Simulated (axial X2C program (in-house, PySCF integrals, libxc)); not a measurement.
Excited states of ThP⁺ by EOM-EE-CCSD

Computed with an in-house all-electron X2C program for linear molecules (integrals from PySCF): two-component X2C with atomic mean-field Coulomb and Gaunt terms, Gaussian nuclei, basis Th dyall-cv3z, P dyall-av3z with contracted cores.

R = 2.328 Å (near the PBE0 minimum at charge 1 of the determinant lowest at the starting distance; the state shown can have its own minimum elsewhere).

Vertical excitation energies from the closed-shell determinant state of ThP⁺:

| Ω | excitation (eV) | cm⁻¹ | hole of the leading pair | particle of the leading pair | weight of the pair (for Ω = 0 its time-reversed partner can hold as much again) | singles weight |
| --- | --- | --- | --- | --- | --- | --- |
| 0⁻ | 0.701 | 5654 | 52% P pσ, 23% Th dσ, 6% Th sσ | 51% Th sσ, 25% Th dσ, 10% P pσ | 0.46 | 0.92 |
| 1 | 0.706 | 5697 | 53% P pσ, 23% Th dσ, 6% Th sσ | 51% Th sσ, 25% Th dσ, 10% P pσ | 0.91 | 0.92 |
| 0⁺ | 0.826 | 6665 | 50% P pσ, 22% Th dσ, 6% Th sσ | 50% Th sσ, 28% Th dσ, 10% P pσ | 0.45 | 0.91 |
| 2 | 0.983 | 7931 | 44% P pπ, 42% Th dπ, 7% Th fπ | 50% Th sσ, 26% Th dσ, 11% P pσ | 0.88 | 0.93 |
| 1 | 1.002 | 8078 | 44% P pπ, 42% Th dπ, 7% Th fπ | 50% Th sσ, 26% Th dσ, 11% P pσ | 0.60 | 0.93 |
| 0⁻ | 1.035 | 8351 | 40% P pπ, 38% Th dπ, 7% Th fπ | 50% Th sσ, 26% Th dσ, 11% P pσ | 0.37 | 0.93 |
| 0⁺ | 1.071 | 8635 | 37% P pπ, 35% Th dπ, 8% P pσ | 51% Th sσ, 26% Th dσ, 11% P pσ | 0.38 | 0.93 |
| 1 | 1.212 | 9772 | 54% P pσ, 25% Th dσ, 6% Th sσ | 92% Th dδ | 0.87 | 0.91 |
| 2 | 1.229 | 9914 | 52% P pσ, 23% Th dσ, 6% Th sσ | 92% Th dδ | 0.90 | 0.91 |
| 1 | 1.256 | 10130 | 42% P pπ, 39% Th dπ, 7% Th fπ | 51% Th sσ, 26% Th dσ, 10% P pσ | 0.65 | 0.92 |

This point took 67 s on 1 thread of Arm Neoverse V1, with other jobs on the host.

Reference electrons by ω block (each with its −ω partner): 1/2: 31, 3/2: 15, 5/2: 5, 7/2: 1. 16 electrons of ThP⁺ correlated (inner shells frozen), 88 natural virtual spinors (a truncated set); levels can be off by some tenths of an eV. Roots sought by Ω: (0: 5, 1: 4, 2: 3, 3: 1); rows need 60 % singles weight and stop where some Ω has no more roots. Missing are any skipped roots, higher Ω and states of a further excitation; these come out far too high here and may in truth be low or lowest. T1 of the reference 0.029 (Lee–Taylor). Number of frozen shells: Th 5 s, 4 p, 3 d, 1 f; P 2 s, 1 p. Large amplitudes in the reference (orbital relaxation or multireference character) lower the reliability.
